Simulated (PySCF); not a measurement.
Ni(CS)3(CO), C4NiOS3 (singlet state).
Bonds: Ni1–C2, Ni1–C4, Ni1–C6, Ni1–C8, C2–S3, C4–S5, C6–S7, C8–O9.

Jobs on this species (9 atoms, 108 electrons) with PySCF (density fitting). Hardware of each: an Arm Neoverse V2 with one thread, on a shared host. Times come from a shared host and carry two figures at best. Peak memory is the resident size of the whole Python process, interpreter and libraries included.

| level and settings | work | basis functions | SCF cycles | wall time | peak memory |
| --- | --- | --- | --- | --- | --- |
| PBE0-D3(BJ)/def2-SVP, grid level 1 | geometry optimisation from a GFN2-xTB start shaken at random | 155 | ? | ? | ? |
| PBE0/pcSseg-1 (pcSseg-2 on Ni) | shieldings, charges and field gradients, density and orbital grids written | 230 | ? | ? | ? |
| wB97X-D/def2-SVPD | 15 singlets by full TDDFT, 4 Tamm–Dancoff triplets, polarisability, density and orbital grids written | 218 | 20 | 68 s | 1.0 GiB |
| PBE/pcSseg-1 (pcSseg-2 on Ni) | shieldings | 230 | 96 | 2.7 min | 1.1 GiB |
| B3LYP/pcSseg-1 (pcSseg-2 on Ni) | shieldings | 230 | 86 | 95 s | 1.3 GiB |

Problem. Fill in the missing figures.

Solution. 
- PBE0-D3(BJ)/def2-SVP, grid level 1; geometry optimisation from a GFN2-xTB start shaken at random: 2.6 min, 0.68 GiB, 109 SCF cycles
- PBE0/pcSseg-1 (pcSseg-2 on Ni); shieldings, charges and field gradients, density and orbital grids written: 68 s, 1.2 GiB, 34 SCF cycles

Problem. What do all jobs in the table cost together?

Solution. About 9.2 min; the longest takes about 30 % of that, and about 2.4 times as long as the shortest.
